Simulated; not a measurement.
The numbers below are computed, except where a source is named.
Species: the radium ion Ra44+. Configuration: [Kr] 4d8.

Level of theory: Dirac Kohn-Sham, exchange-only PBE, spin-unpolarised, spherical densities, finite nucleus; open shells fill j = l - 1/2 first; Fermi nuclear charge, rms radius 5.7211 fm (a radial shooting solver on a logarithmic mesh with Libxc functionals).

Energy parts (hartree):
part                   energy
total             -23787.9353
kinetic            28708.0265
electron-nucleus  -57504.1224
Hartree             5364.3343
exchange            -356.1737

Orbitals (lengths in bohr, moments of r in powers of bohr; r(max) is where P^2 peaks; r(90%) holds 90 % of the orbital's charge):
\begin{tabular}{lrrrrrr}
orbital & occ. & eigenvalue (hartree) & r(max) & <r^2> & r(90%) & <1/r> \\ \hline
1s1/2 & 2 & -3892.124 & 0.008784 & 0.0002965 & 0.0269 & 113.4 \\
2s1/2 & 2 & -774.9774 & 0.05190 & 0.004399 & 0.0953 & 28.42 \\
2p1/2 & 2 & -749.4289 & 0.03743 & 0.003056 & 0.0829 & 28.39 \\
2p3/2 & 4 & -636.4321 & 0.04586 & 0.004226 & 0.0957 & 21.65 \\
3s1/2 & 2 & -246.5641 & 0.1458 & 0.02802 & 0.230 & 10.47 \\
3p1/2 & 2 & -235.0505 & 0.1353 & 0.02524 & 0.222 & 10.38 \\
3p3/2 & 4 & -208.8641 & 0.1518 & 0.03112 & 0.245 & 8.615 \\
3d3/2 & 4 & -190.4047 & 0.1172 & 0.02344 & 0.219 & 8.496 \\
3d5/2 & 6 & -184.9604 & 0.1216 & 0.02500 & 0.226 & 8.125 \\
4s1/2 & 2 & -107.7498 & 0.3140 & 0.1160 & 0.456 & 4.848 \\
4p1/2 & 2 & -102.6295 & 0.3089 & 0.1140 & 0.455 & 4.766 \\
4p3/2 & 4 & -94.52045 & 0.3364 & 0.1335 & 0.491 & 4.165 \\
4d3/2 & 4 & -86.43320 & 0.3201 & 0.1262 & 0.485 & 4.037 \\
4d5/2 & 4 & -84.77533 & 0.3276 & 0.1316 & 0.494 & 3.910 \\
\end{tabular}

The highest occupied level is 4d5/2 at -2306.9 eV. For comparison, the ionisation energy in NIST's Atomic Spectra Database is 2338 eV (theoretical). In exact Kohn-Sham theory the highest level is minus the ionisation energy, but local and semilocal functionals leave it too shallow, through self-interaction and a potential that decays too fast; potentials with the right tail come closer. Summed over all electrons, <r^2> = 2.533 bohr^2, which gives a Langevin (diamagnetic) susceptibility term of -2.01 x 10^-6 cm^3/mol.

Beside tabulated values, note that spin-unpolarised runs miss the spin-polarisation part of the exchange energy of open shells.

Timing: the run behind this took 0.09 s (wall time) on one thread (processor not recorded).
